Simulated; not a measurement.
Consider the redistribution: `C[CH2][GaH][SeH]` + `[CH3][In]([F])[F]` → `C[CH2][GaH][CH3]` + `[F][In]([F])[SeH]`.

Isolated molecules relaxed with PBE0-D4/def2-TZVP; ΔE leaves out vibrations. CCSD(T)/CBS adds triple-zeta CCSD(T) − MP2 to the extrapolated MP2 energy (def2 sets, frozen cores). DFT in def2-TZVPP. B3LYP here is the variant with VWN-RPA as its local correlation; programs differ in this. def2 core potentials past Kr. For Ga, In, Se outer-core shells are correlated without core-valence functions, which leaves a few kJ/mol of doubt a bond. Scalar relativity is left out up to krypton. One conformer a species, not always the lowest.

`C[CH2][GaH][SeH]`:

```xyz
11

C    -1.322   -0.189    0.118
C    -0.322    0.889   -0.273
Ga    1.581    0.380   -0.194
Se    2.177   -1.772    0.481
H    -1.242   -1.068   -0.527
H    -2.352    0.172    0.047
H    -1.169   -0.528    1.146
H    -0.506    1.241   -1.295
H    -0.433    1.775    0.362
H     2.803    1.293   -0.547
H     0.785   -2.194    0.683
```

`[CH3][In]([F])[F]`:

Z-matrix (Å, degrees):
```
C
In 1 2.117
H 1 1.088 2 109.2
H 1 1.089 2 108.9 3 120.8
H 1 1.089 2 108.7 3 -120.1
F 2 1.943 1 126.8 3 -169.7
F 2 1.943 1 126.7 3 10.4
```

`C[CH2][GaH][CH3]`:

```xyz
13

C    -1.180    0.025   -1.329
C    -1.362   -0.169    0.171
Ga    0.293   -0.112    1.255
C     2.063    0.175    0.434
H    -0.530   -0.742   -1.760
H    -2.131   -0.017   -1.869
H    -0.722    0.991   -1.558
H    -2.043    0.586    0.582
H    -1.854   -1.127    0.383
H     0.198   -0.303    2.821
H     2.011    0.299   -0.649
H     2.721   -0.669    0.656
H     2.536    1.063    0.863
```

`[F][In]([F])[SeH]`:

Cartesian coordinates in Å:
```
F -0.441 2.025 0.254
In 0.505 0.363 -0.036
F 2.400 0.659 -0.273
Se -0.581 -1.843 -0.094
H -1.883 -1.205 0.149
```

(1) Is it downhill or uphill in electronic energy at CCSD(T)/CBS, and by how much? (Estimate.)

(2) What do these levels give: B3LYP-D4, PBE, CCSD/def2-TZVPP, HF/def2-QZVPP, MP2/def2-QZVPP, MP2/CBS(def2)? (Estimate.)

Largest T1 diagnostic among the species: 0.016.

## Answers

(1) Computed: Uphill: ΔE = +28.1 kJ/mol.

(2) Computed: B3LYP-D4 29.4, PBE 29.6, CCSD/def2-TZVPP 29.3, HF/def2-QZVPP 20.0, MP2/def2-QZVPP 30.8, MP2/CBS(def2) 30.0 kJ/mol.

In def2-TZVPP, CCSD(T) changes the Hartree–Fock value by +9.9 kJ/mol (the triples alone add +1.4 kJ/mol) and MP2 changes it by +11.8 kJ/mol.

Wall times of runs on species here (5 to 13 atoms): PBE0-D4/def2-TZVPP single point (4 runs), 1.6 to 4.1 s each on 2 to 4 threads; B3LYP-D4/def2-TZVPP single point (4 runs), 2.3 to 6.5 s each on 2 to 4 threads; CCSD(T)/def2-QZVPP single point, 15 s on one NVIDIA H100 GPU, with 2 threads; PBE0-D4/def2-TZVP relaxation (4 runs), 14 to 42 s each on 2 to 4 threads; PBE0-D4/def2-TZVP vibrational analysis (3 runs), 59 s to 2.6 min each on 2 to 4 threads; CCSD(T)/def2-TZVPP single point (4 runs), 3.9 s to 4.4 min each on 2 to 4 threads, plus one NVIDIA H100 GPU for one of the runs. They ran on various AMD EPYC and Arm Neoverse processors (where recorded). Some hosts and some GPUs were shared, so the times are rough. The program was a development build.
